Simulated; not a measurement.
The numbers below are computed, except where a source is named.
Neutral radium inside a hard spherical wall (all orbitals vanish at R), configuration held at [Rn] 7s2 and not refilled when levels cross. Level of theory: scalar-relativistic Kohn-Sham, LDA (Slater exchange, VWN5 correlation), spin-unpolarised, spherical densities, finite nucleus; Fermi nuclear charge, rms radius 5.7211 fm (a radial shooting solver on a logarithmic mesh with Libxc functionals). Eigenvalues in eV, with the zero of energy where the potential of the charges vanishes at infinity; a dash marks a level that is unbound or too diffuse for the functional's potential to be trusted. A positive occupied level is held by the wall or, in an anion where self-interaction has pushed it up, behind a barrier. The pressure on the wall is -dE/dV.

| R (bohr) | E (hartree) | kinetic (hartree) | e(5d) | e(6s) | e(6p) | e(7s) | e(6d, empty) | e(7p, empty) | pressure (GPa) |
|---|---|---|---|---|---|---|---|---|---|
| free | -24950.2497 | 28804.451 | -69.283 | -35.149 | -16.716 | -3.417 | -1.437 | -1.058 | 0 |
| 15 | -24950.2497 | 28804.452 | -69.277 | -35.143 | -16.711 | -3.413 | -1.430 | -1.026 | 0.000488 |
| 12 | -24950.2489 | 28804.460 | -69.216 | -35.083 | -16.653 | -3.365 | -1.370 | -0.867 | 0.0129 |
| 8 | -24950.2190 | 28804.649 | -68.314 | -34.213 | -15.826 | -2.476 | -0.495 | 0.974 | 0.978 |
| 6 | -24950.0686 | 28805.350 | -66.332 | -32.380 | -14.135 | 0.485 | 1.737 | 6.105 | 10.9 |
| 5 | -24949.7660 | 28806.669 | -63.817 | -30.203 | -12.122 | 5.302 | 4.813 | 13.605 | 47.5 |
| 2.5 | -24936.0596 | 28856.293 | -25.442 | 7.044 | 33.319 | 128.09 | 72.938 | 163.54 | 9470 |
| 1.5 | -24826.1579 | 29195.634 | 98.363 | 231.75 | 305.30 | 690.03 | 399.82 | 777.98 | 346000 |

Timing: 8 timed runs behind this needed 0.14 to 0.17 s of wall time each (median 0.15 s), on one thread (processor not recorded).
